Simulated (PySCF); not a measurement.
**AtN from Hartree–Fock to correlated methods**

State: ³Σ⁻ (triplet), unpaired electrons π ↑↑. Set-up: At def2-SVP with ECP60, N def2-SVP; scalar-relativistic core potentials (PySCF 2.14). De refers to At + N in their high-spin ground configurations, without counterpoise correction. The functionals are run spin-unrestricted. A positive dipole means At(−)N(+).

```
       Level  Re (Å)  ωe (cm⁻¹)  De (eV)  μ (D)  CPU s a point (SCF and correlation, without the integrals)
        ROHF   2.161        557    -0.83  -1.50                                                       0.039
    ROHF-MP2   2.151        519     0.68    n/a                                                       0.068
ROHF-SCS-MP2   2.167        504     0.69    n/a                                                         n/a
   ROHF-CCSD   2.178        473     0.77    n/a                                                         n/a
ROHF-CCSD(T)   2.185        458     0.94    n/a                                                         1.3
         PBE   2.122        556     2.19  -2.13                                                        0.24
      revPBE   2.133        544     1.97  -2.08                                                        0.19
      r²SCAN   2.127        544     1.66  -1.94                                                        0.33
       B3LYP   2.132        541     1.68  -1.95                                                         0.3
        PBE0   2.116        553     1.59  -1.92                                                        0.42
        MN15   2.122        522     1.40  -1.87                                                        0.38
       ωB97X   2.118        537     1.35  -1.97                                                        0.34
```

The bond length runs from 2.116 Å (PBE0) to 2.185 Å (ROHF-CCSD(T)). De spans -0.83 eV (ROHF, mean field) to 2.19 eV (PBE, GGA). Correlation at CCSD(T) changes the Hartree–Fock bond energy by +1.77 eV; the triples alone change it by +0.17 eV.

Correlated steps freeze 5 core orbitals. Correlated levels converge slowly with the basis: in double zeta they bind strong bonds too weakly, by up to about 1 eV, and carry superposition errors of some tenths. Spin–orbit coupling is left out, which matters for elements this heavy, above all for dissociation energies. A negative De means that the minimum lies above the separated atoms at that level. The state is the lowest determinant that a PBE0 search found; another state may lie lower at other levels.

The whole job (state search and all levels along the bond) took about 0.87 min on 1 thread of AMD EPYC 9R14 (shared host), peak memory 0.46 GiB.
